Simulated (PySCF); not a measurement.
Choosing a molecule for a target property.

Each SMILES stands for a single optimised conformer of the isolated species, non-relativistic unless stated. Electronic properties by PySCF.

The conformers computed, where there is a choice (atom-mapped SMILES and torsion angles):
- `[F:1][CH:2]([F:3])[C@@:4]1([N:5]2[CH2:6][CH2:7]2)[CH2:8][CH2:9][SiH2:10]1`: F1–C2–C4–N5 64°, C2–C4–N5–C6 167°
- `[F:1][C:2]([F:3])=[C:4]([F:5])[c:6]1[cH:7][cH:8][cH:9][cH:10][cH:11]1`: C2–C4–C6–C7 -179°
- `[NH2:1][C:2](=[O:3])[CH2:4][OH:5]`: N1–C2–C4–O5 180°, H–N1–C2–O3 -179°, H–N1–C2–O3 0°, H–O5–C4–C2 0°
- `[CH3:1][C:2]([CH3:3])=[CH:4][SiH2:5]/[C:6]([F:7])=[CH:8]/[Cl:9]`: C2–C4–Si5–C6 68°, C4–Si5–C6–F7 -174°

Question: Wanted: HOMO–LUMO gap below 7.6 eV (PBE0/pcSseg-1) and smallest rotational constant below 0.52 GHz (GFN2-xTB), at GFN2-xTB geometries. Which candidate meets both?
A. `OCC(N)=O`
B. `FC(F)=C(F)C1=CC=CC=C1`
C. `C1CN1[C@@]1(CC[SiH2]1)C(F)F`
D. `Cl/C=C(/[SiH2]C=C(C)C)F`

Answer: D. Computed values:
| species | HOMO–LUMO gap | smallest rotational constant |
| --- | --- | --- |
| FC(F)=C(F)C1=CC=CC=C1 | 5.54 eV | 0.547 GHz |
| Cl/C=C(/[SiH2]C=C(C)C)F | 6.62 eV | 0.490 GHz |
| C1CN1[C@@]1(CC[SiH2]1)C(F)F | 6.97 eV | 0.849 GHz |
| OCC(N)=O | 8.21 eV | 3.003 GHz |

Time and hardware: 4 timed runs behind this (PBE0/pcSseg-1 NMR shielding; inputs of 10 to 21 atoms) needed 6.4 to 90 s of wall time each, on one thread of Arm Neoverse N1 or Arm Neoverse V2 (where recorded). Some hosts were shared with other jobs, which can slow a run.
